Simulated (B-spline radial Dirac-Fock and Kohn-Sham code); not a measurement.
Diagram lines of Lr¹²⁺

System: the Lr¹²⁺ ion in the configuration [Rn] 5f5 (tabulated as the ground configuration, which this calculation does not bear out).

Input of the calculation (task.json; shells as n, l, electrons):

```json
{"items": [{
  "Z": 103,
  "q": 12,
  "cfg": [[1, 0, 2], [2, 0, 2], [2, 1, 6], [3, 0, 2], [3, 1, 6], [3, 2, 10], [4, 0, 2], [4, 1, 6], [4, 2, 10], [4, 3, 14], [5, 0, 2], [5, 1, 6], [5, 2, 10], [5, 3, 5], [6, 0, 2], [6, 1, 6]],
  "A": 266,
  "rrms": 5.9465,
  "do": ["binding"]
}]}
```

Run with: `python xray_run.py task.json out`

The computed values come from a radial finite-basis atomic code: Dirac-Fock energy differences between relaxed states, corrected for Breit and QED terms. A line energy is the difference of two single-hole energies; the list is a selection of electric-dipole transitions between resolved j subshells. No correlation.

| line | energy (eV) | wavelength (Å) |
| --- | --- | --- |
| Kβ2' (K-N3) | 151425.7 | 0.081878 |
| Kβ2'' (K-N2) | 150977.9 | 0.082121 |
| Kβ1 (K-M3) | 147077.4 | 0.084299 |
| Kβ3 (K-M2) | 145466.2 | 0.085232 |
| Kα1 (K-L3) | 130593.7 | 0.094939 |
| Kα2 (K-L2) | 123850.2 | 0.10011 |
| Lγ4 (L1-O3) | 29793.9 | 0.41614 |
| Lγ6 (L2-O4) | 28943.5 | 0.42837 |
| Lγ3 (L1-N3) | 28565.9 | 0.43403 |
| Lγ2 (L1-N2) | 28118.1 | 0.44094 |
| Lγ1 (L2-N4) | 27906.6 | 0.44428 |
| Lγ5 (L2-N1) | 26915.2 | 0.46065 |
| Lβ3 (L1-M3) | 24217.6 | 0.51196 |
| Lβ1 (L2-M4) | 23919.6 | 0.51834 |
| Lβ4 (L1-M2) | 22606.4 | 0.54845 |
| Lβ5 (L3-O5) | 22218.9 | 0.55801 |
| Lβ7 (L3-O1) | 21846.4 | 0.56753 |
| Lβ2 (L3-N5) | 21241.2 | 0.58370 |
| Lβ15 (L3-N4) | 21163.1 | 0.58585 |
| Lη (L2-M1) | 21162.5 | 0.58587 |
| Lβ6 (L3-N1) | 20171.8 | 0.61464 |
| Lα1 (L3-M5) | 17474.8 | 0.70950 |
| Lα2 (L3-M4) | 17176.1 | 0.72184 |
| Lℓ (L3-M1) | 14419.1 | 0.85986 |
| Mγ (M3-N5) | 4757.5 | 2.6061 |
| Mβ (M4-N6) | 4502.3 | 2.7538 |
| Mα1 (M5-N7) | 4225.1 | 2.9345 |
| Mα2 (M5-N6) | 4203.7 | 2.9494 |
| Mζ1 (M5-N3) | 3357.2 | 3.6931 |
| Mζ2 (M4-N2) | 3208.1 | 3.8647 |
